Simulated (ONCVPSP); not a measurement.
Building the ONCV potential for thorium (PBE, scalar-relativistic).

ONCVPSP 4.0.1 input, shortened (lines: element, Z, core and valence counts, functional; n l f; lmax; l rc ep ncon nbas qcut; lloc lpopt rc5 dvloc0; l nproj debl; icmod fcfact rcfact), PBE, scalar-relativistic:

```
  Th 90.00   13    4        4      upf
    1    0    2.00
    2    0    2.00
    2    1    6.00
    3    0    2.00
    3    1    6.00
    3    2   10.00
    4    0    2.00
    4    1    6.00
    4    2   10.00
    4    3   14.00
    5    0    2.00
    5    1    6.00
    5    2   10.00
    6    0    2.00
    6    1    6.00
    6    2    2.00
    7    0    2.00
    3
    0    2.95    0.00    3    8    3.90
    1    2.40    0.00    4    8    6.20
    2    4.00    0.00    3    7    3.50
    3    4.00    0.26    5    8    2.90
    4    2    2.35    0.00
    0    2    2.30
    1    2    2.90
    2    2    2.10
    3    1    3.20
    3    2.00    1.75
```

In the f channel the program set the typed energies aside and used -0.140 Ha.

All-electron outer shells of the reference configuration (PBE, scalar-relativistic, ld1.x):

| shell | level (eV) | outermost node (bohr) | outermost maximum (bohr) |
| --- | --- | --- | --- |
| 6s | -45.89 | 0.81 | 1.42 |
| 6p | -23.33 | 0.93 | 1.67 |
| 7s | -4.41 | 1.82 | 3.53 |
| 6d | -3.08 | 1.13 | 2.43 |

(1) Estimate the cutoffs (Ha) at which the residual kinetic energy of the hardest occupied pseudo-wave falls to 1 and 0.1 mHa per electron.

(2) Does the potential have ghost states?

(3) Which valence shell sets the plane-wave cutoff?

(4) Tests: 6s2 6p6 6d2 7s1; 6s2 6p6 6d2 7s0; 6s2 6p6 6d1 7s0; 6s2 6p6 6d2 7s1 7p1. Which has the largest error in its energy relative to the reference configuration, and how large is it?

Results:

(1) 12 Ha and 14 Ha.

(2) Ghosts flagged at negative energy: d at -297.2 eV; no localised positive-energy state flagged. A true bound ghost makes a file unfit for plane-wave use.

(3) 6p: 12 Ha for 1 mHa per electron, against 4 Ha for 6d.

(4) 6s2 6p6 6d1 7s0, with -85 meV (all-electron minus pseudo) on +37.89 eV.

Run time: the ONCVPSP run behind this took 6.2 s on one thread (processor not recorded).
